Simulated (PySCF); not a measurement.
Start geometry of `C[CH2][Tc](<-[C-]#[O+])(<-[C-]#[O+])(<-[C-]#[O+])(<-[C-]#[O+])<-[C-]#[O+]` (TcEt(CO)5) from GFN2-xTB (Å):
```
atom  x, y, z in Å
Tc1   -0.199    0.032   -0.959
C2    -0.251    0.195    1.336
C3     0.881   -0.475    2.027
H4    -1.048   -0.235    1.736
H5    -0.262    1.230    1.650
H6     0.810   -0.359    3.127
H7     1.030   -1.536    1.822
H8     1.939    0.009    1.772
C9    -0.329    0.017   -2.874
O10   -0.372   -0.078   -4.042
C11    1.655    0.313   -0.875
O12    2.825    0.479   -0.783
C13   -2.277   -0.014   -0.746
O14   -3.354   -0.107   -0.447
C15   -0.448    2.020   -0.872
O16   -0.539    3.220   -0.689
C17   -0.085   -1.785   -0.693
O18   -0.033   -2.908   -0.412
```

Task: What comes out of this run: PySCF 2.14.0, PBE0-D3(BJ)/def2-SVP geometry optimisation, gas phase, def2 core potentials past Kr?

Result: 
```
atom  x, y, z in Å
Tc1   -0.2649    0.1204   -0.9293
C2    -0.2451    0.1885    1.3561
C3     0.9345   -0.4584    2.0648
H4    -1.1785   -0.2831    1.7014
H5    -0.3174    1.2449    1.6575
H6     0.8249   -0.3900    3.1621
H7     1.0396   -1.5291    1.8256
H8     1.8937    0.0222    1.8152
C9    -0.3147    0.0413   -2.8871
O10   -0.3445   -0.0111   -4.0300
C11    1.7041    0.3387   -0.8593
O12    2.8344    0.4699   -0.7979
C13   -2.2270   -0.0725   -0.7292
O14   -3.3495   -0.1816   -0.5680
C15   -0.4618    2.0880   -0.8242
O16   -0.5737    3.2157   -0.7053
C17   -0.0625   -1.8345   -0.6820
O18    0.0520   -2.9524   -0.4926
```

The energy falls by 34.1 kcal/mol over 13 energy and gradient evaluations, the largest force component goes from 0.1461 to 1.2e-04 Eh/bohr, and the atoms move by 0.067 Å rms after alignment. The bond that changes most is Tc1–C17 (ends: technetium bonded to 6 C; carbon bonded to O and Tc), which lengthens by 0.142 Å. Bonds longer at the end by more than 0.005 Å: 8 of 17; shorter: 8. Among the angles that change most is Tc1–C13–O14, from 169.7° to 177.7°. Rotational constants go from 652.6, 601.4, 579.4 to 650.1, 594.8, 570.0 MHz. The orientation of the end geometry is arbitrary; only internal coordinates are fixed.

The run used 224 basis functions and 103 SCF cycles in all.

PBE0-D3(BJ)/def2-SVP frequencies: not computed here.

Time and hardware: the PBE0-D3(BJ)/def2-SVP geometry optimisation behind this (18 atoms in its input) needed 14 min (wall time) on one thread of Arm Neoverse N1, with a peak memory of 1.4 GiB. The host was shared, so the time is rough.
